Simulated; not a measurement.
Reactions of `O[Si](O)(F)N[SiH2]Cl`.

Gas-phase electronic energies from the program, PBE0-D4/def2-TZVP geometries. CBS: MP2 limit from def2 TZ/QZ plus the TZ coupled-cluster correction, frozen cores. This one scheme is used for every species. Functionals use def2-TZVPP. Elements past krypton have def2 core potentials. For Br, Ge, Hf outer-core shells are correlated without core-valence functions, which leaves a few kJ/mol of doubt a bond. Scalar relativity is left out up to krypton. One conformer a species, not always the lowest.

| reaction | ωB97M-V (kcal/mol) | B2PLYP (kcal/mol) | r2SCAN-D4 (kcal/mol) | ωB97X-V (kcal/mol) |
| --- | --- | --- | --- | --- |
| `O[Si](O)(F)N[SiH2]Cl` + `[OH][Hf]([F])([Cl])[Br]` → `O[Si](O)(Cl)N[SiH2]Cl` + `[OH][Hf]([F])([F])[Br]` | 7.5 | 9.1 | 7.9 | 7.0 |
| `O[Si](O)(F)N[SiH2]Cl` + `[Cl][GeH2][Cl]` → `O[Si](O)(F)Cl` + `Cl[SiH2][NH][GeH2][Cl]` | 7.7 | 7.3 | 7.7 | 7.4 |
| `O[Si](O)(F)N[SiH2]Cl` + `CO[SiH2]N[SiH2]F` → `CO[SiH2]N[SiH2]Cl` + `O[Si](O)(F)N[SiH2]F` | -1.0 | -0.8 | -0.9 | -1.0 |
| `O[Si](O)(F)N[SiH2]Cl` + `O[SiH2]F` → `F[SiH2]O[SiH2]Cl` + `N[Si](O)(O)F` | -11.0 | -12.3 | -11.2 | -11.3 |
| `O[Si](O)(F)N[SiH2]Cl` + `C=CF` → `O[Si](O)(F)F` + `C=CN[SiH2]Cl` | -23.4 | -25.8 | -24.8 | -23.4 |
| `O[Si](O)(F)N[SiH2]Cl` + `C[SiH2]O` → `C[SiH2]O[SiH2]Cl` + `N[Si](O)(O)F` | -12.7 | -13.7 | -12.8 | -13.0 |
| `O[Si](O)(F)N[SiH2]Cl` + `N[Si](Cl)(Cl)Cl` → `Cl[SiH2]N[Si](Cl)(Cl)Cl` + `N[Si](O)(O)F` | 0.9 | 1.1 | 1.2 | 1.0 |
| `O[Si](O)(F)N[SiH2]Cl` + `C=C[SiH3]` → `O[Si](O)(F)[SiH3]` + `C=CN[SiH2]Cl` | 31.6 | 29.8 | 28.5 | 29.0 |
| `O[Si](O)(F)N[SiH2]Cl` + `C=C(F)C(F)F` → `O[SiH](O)N[SiH2]Cl` + `C=C(F)C(F)(F)F` | 44.9 | 46.8 | 44.5 | 44.3 |
| `O[Si](O)(F)N[SiH2]Cl` + `[SiH3]CC[SiH2]Cl` → `O[Si](O)(F)C[SiH2]Cl` + `[SiH3]CN[SiH2]Cl` | 20.7 | 20.6 | 20.6 | 20.3 |

Question: Give the CCSD(T)/CBS values in the same order. (An estimate is asked.)

Answer: Computed: 9.2, 6.5, -1.0, -11.6, -25.5, -13.2, 0.5, 31.7, 47.3, 21.4 kcal/mol.

Largest T1 diagnostic: 0.014, for `[OH][Hf]([F])([F])[Br]`.

Wall times of runs on species here (5 to 14 atoms): PBE0-D4/def2-TZVPP single point (28 runs), 1.1 to 12 s each on 2 to 4 threads, plus one NVIDIA H100 GPU for 10 of the runs; PBE0-D4/def2-TZVP vibrational analysis (16 runs), 29 s to 5.6 min each on 2 to 4 threads. They ran on various AMD EPYC, Arm Neoverse and Intel Xeon processors (where recorded). Some hosts and some GPUs were shared, so the times are rough. The program was a development build.
